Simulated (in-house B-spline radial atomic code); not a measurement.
Ionisation energies along the 8-electron series, configuration [He] 2s2 2p4, as differences of self-consistent energies. Dirac energy differences include first-order Breit, QED and recoil terms. NIST's values go from ground level to ground level; the uncertainty of those that are theory runs from under 0.1 % in few-electron ions to several per cent in heavy many-electron ones. Computed with an all-electron radial atomic-structure program (B-spline basis): Dirac-Hartree-Fock, average of the configuration, finite nuclei.

```json
{"ion": "Bi75+", "configuration after": "[He] 2s2 2p3", "ionisation energy (eV)": "21730.5", "IE/(q+1)² (eV)": "3.7622", "Breit and QED recoil part (eV)": "-41.69", "tabulated value (eV)": "20920", "tabulated kind": "tabulated theory", "computed minus tabulated (eV)": "810"}
{"ion": "Po76+", "configuration after": "[He] 2s2 2p3", "ionisation energy (eV)": "22329.4", "IE/(q+1)² (eV)": "3.7661", "Breit and QED recoil part (eV)": "-43.5", "tabulated value (eV)": "21470", "tabulated kind": "tabulated theory", "computed minus tabulated (eV)": "859"}
{"ion": "At77+", "configuration after": "[He] 2s2 2p3", "ionisation energy (eV)": "?", "IE/(q+1)² (eV)": "?", "Breit and QED recoil part (eV)": "?", "tabulated value (eV)": "?", "tabulated kind": "tabulated theory", "computed minus tabulated (eV)": "?"}
{"ion": "Rn78+", "configuration after": "[He] 2s2 2p3", "ionisation energy (eV)": "23557.1", "IE/(q+1)² (eV)": "3.7746", "Breit and QED recoil part (eV)": "-47.308", "tabulated value (eV)": "22600", "tabulated kind": "tabulated theory", "computed minus tabulated (eV)": "957"}
{"ion": "Fr79+", "configuration after": "[He] 2s2 2p3", "ionisation energy (eV)": "24186.2", "IE/(q+1)² (eV)": "3.7791", "Breit and QED recoil part (eV)": "-49.311", "tabulated value (eV)": "23170", "tabulated kind": "tabulated theory", "computed minus tabulated (eV)": "1016"}
{"ion": "Ra80+", "configuration after": "[He] 2s2 2p3", "ionisation energy (eV)": "?", "IE/(q+1)² (eV)": "?", "Breit and QED recoil part (eV)": "?", "tabulated value (eV)": "?", "tabulated kind": "tabulated theory", "computed minus tabulated (eV)": "?"}
{"ion": "Ac81+", "configuration after": "[He] 2s2 2p3", "ionisation energy (eV)": "25475.8", "IE/(q+1)² (eV)": "3.7888", "Breit and QED recoil part (eV)": "-53.525", "tabulated value (eV)": "24340", "tabulated kind": "tabulated theory", "computed minus tabulated (eV)": "1136"}
{"ion": "Th82+", "configuration after": "[He] 2s2 2p3", "ionisation energy (eV)": "26136.4", "IE/(q+1)² (eV)": "3.7939", "Breit and QED recoil part (eV)": "-55.742", "tabulated value (eV)": "24940", "tabulated kind": "tabulated theory", "computed minus tabulated (eV)": "1196"}
{"ion": "Pa83+", "configuration after": "[He] 2s2 2p3", "ionisation energy (eV)": "26808.0", "IE/(q+1)² (eV)": "3.7993", "Breit and QED recoil part (eV)": "-58.035", "tabulated value (eV)": "25540", "tabulated kind": "tabulated theory", "computed minus tabulated (eV)": "1268"}
{"ion": "U84+", "configuration after": "[He] 2s2 2p3", "ionisation energy (eV)": "27490.5", "IE/(q+1)² (eV)": "3.8049", "Breit and QED recoil part (eV)": "-60.408", "tabulated value (eV)": "26150", "tabulated kind": "tabulated theory", "computed minus tabulated (eV)": "1340"}
{"ion": "Np85+", "configuration after": "[He] 2s2 2p3", "ionisation energy (eV)": "28184.2", "IE/(q+1)² (eV)": "3.8107", "Breit and QED recoil part (eV)": "-62.862", "tabulated value (eV)": "26770", "tabulated kind": "tabulated theory", "computed minus tabulated (eV)": "1414"}
{"ion": "Pu86+", "configuration after": "[He] 2s2 2p3", "ionisation energy (eV)": "28889.3", "IE/(q+1)² (eV)": "3.8168", "Breit and QED recoil part (eV)": "-65.403", "tabulated value (eV)": "27400", "tabulated kind": "tabulated theory", "computed minus tabulated (eV)": "1489"}
{"ion": "Am87+", "configuration after": "[He] 2s2 2p3", "ionisation energy (eV)": "29606.0", "IE/(q+1)² (eV)": "3.8231", "Breit and QED recoil part (eV)": "-68.032", "tabulated value (eV)": "28040", "tabulated kind": "tabulated theory", "computed minus tabulated (eV)": "1566"}
{"ion": "Cm88+", "configuration after": "[He] 2s2 2p3", "ionisation energy (eV)": "30334.6", "IE/(q+1)² (eV)": "3.8296", "Breit and QED recoil part (eV)": "-70.751", "tabulated value (eV)": "28700", "tabulated kind": "tabulated theory", "computed minus tabulated (eV)": "1635"}
{"ion": "Bk89+", "configuration after": "[He] 2s2 2p3", "ionisation energy (eV)": "?", "IE/(q+1)² (eV)": "?", "Breit and QED recoil part (eV)": "?", "tabulated value (eV)": "?", "tabulated kind": "tabulated theory", "computed minus tabulated (eV)": "?"}
{"ion": "Cf90+", "configuration after": "[He] 2s2 2p3", "ionisation energy (eV)": "31827.9", "IE/(q+1)² (eV)": "3.8435", "Breit and QED recoil part (eV)": "-76.483", "tabulated value (eV)": "30000", "tabulated kind": "tabulated theory", "computed minus tabulated (eV)": "1828"}
{"ion": "Es91+", "configuration after": "[He] 2s2 2p3", "ionisation energy (eV)": "32593.2", "IE/(q+1)² (eV)": "3.8508", "Breit and QED recoil part (eV)": "-79.502", "tabulated value (eV)": "30700", "tabulated kind": "tabulated theory", "computed minus tabulated (eV)": "1893"}
{"ion": "Fm92+", "configuration after": "[He] 2s2 2p3", "ionisation energy (eV)": "33371.3", "IE/(q+1)² (eV)": "3.8584", "Breit and QED recoil part (eV)": "-82.629", "tabulated value (eV)": "31300", "tabulated kind": "tabulated theory", "computed minus tabulated (eV)": "2071"}
{"ion": "Md93+", "configuration after": "[He] 2s2 2p3", "ionisation energy (eV)": "34162.4", "IE/(q+1)² (eV)": "3.8663", "Breit and QED recoil part (eV)": "-85.868", "tabulated value (eV)": "32000", "tabulated kind": "tabulated theory", "computed minus tabulated (eV)": "2162"}
```

(1) Fill in the row of At77+.

(2) Fill in the row of Ra80+.

(3) Fill in the row of Bk89+.

Where a p, d or f electron is removed, the computed value is a mean over both j, so part of the spin-orbit splitting enters the gap to the tabulated one, beside averaging over terms, missing correlation and the tabulated value's own uncertainty.

Answers

(1) ionisation energy (eV): 22938.2; IE/(q+1)² (eV): 3.7702; Breit and QED recoil part (eV): -45.372; tabulated value (eV): 22030; computed minus tabulated (eV): 908.

(2) ionisation energy (eV): 24825.7; IE/(q+1)² (eV): 3.7838; Breit and QED recoil part (eV): -51.382; tabulated value (eV): 23750; computed minus tabulated (eV): 1076.

(3) ionisation energy (eV): 31075.1; IE/(q+1)² (eV): 3.8364; Breit and QED recoil part (eV): -73.568; tabulated value (eV): 29300; computed minus tabulated (eV): 1775.

Run times: 38 timed runs behind this took 0.22 to 0.68 s of wall time each (median 0.36 s), on one thread (processor not recorded).
